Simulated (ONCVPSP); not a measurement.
Po (Z = 84), ONCV: configuration errors across variants

```
Element                 : Po
Generator               : ONCVPSP 4.0.1
Type                    : optimised norm-conserving Vanderbilt (ONCV)
Functional              : PBEsol
Relativity              : scalar-relativistic
Frozen core             : [Kr] 4d10 4f14 5s2
Valence charge          : 22
Reference configuration : 5p6 5d10 6s2 6p2 (charge +2)
Partial waves           : 6s: rc 1.90 bohr, ncon 3, nbas 6, qcut 2.8 1/bohr, 1 projector; 5p+6p: rc 1.25 bohr, ncon 4, nbas 8, qcut 12.8 1/bohr, 2 projectors; 5d: rc 1.25 bohr, ncon 4, nbas 7, qcut 6.6 1/bohr, 2 projectors, debl 0.5 Ha
Local potential         : polynomial inside 1.05 bohr (lpopt 5, dvloc0 1 Ha)
Core correction         : Teter function, fcfact 5, rcfact 1.7
```

In the d channel the program set the typed energies aside and used -1.892, 0.250 Ha.

All-electron excitation energies from the reference (eV): (1) 5p6 5d10 6s2 6p4 -26.298; (2) 5p6 5d10 6s2 6p3 -17.051; (3) 5p6 5d10 6s2 6p1 25.567; (4) 5p6 5d9 6s2 6p5 3.008.

2 further variants failed, have other tests or another functional or relativity, and are left out.

A true bound ghost makes a file unfit for plane-wave use even where its test errors are small: the radial tests pick states by their node count and pass the ghost by.

Errors AE − PS in meV (a dash: test not solved or not reliable):

| change | (1) | (2) | (3) | (4) | bound ghosts | GHOST(+) flags above zero |
| --- | --- | --- | --- | --- | --- | --- |
| base | +15 | +9.0 | -8.8 | -12 | s | s |
| local potential polynomial inside 1.05 bohr (lpopt 5, dvloc0 -1.5 Ha) | +17 | +10 | -6.2 | +7.3 | s | none |
| d: nproj 0; local potential the d channel | +11 | +7.7 | -12 | -30 | s | none |
| core correction Teter function, fcfact 5.7, rcfact 1.7 | +15 | +9.0 | -8.9 | -15 | s | s |

(1) Give the same row for: s: rc 2.82.

Results:

(1) +36, +18, +11, +44; bound ghosts: s; GHOST(+) flags above zero: none.

Cost: 5 timed runs behind this needed 4.4 to 5.9 s of wall time each (median 5.6 s), on one thread (processor not recorded).
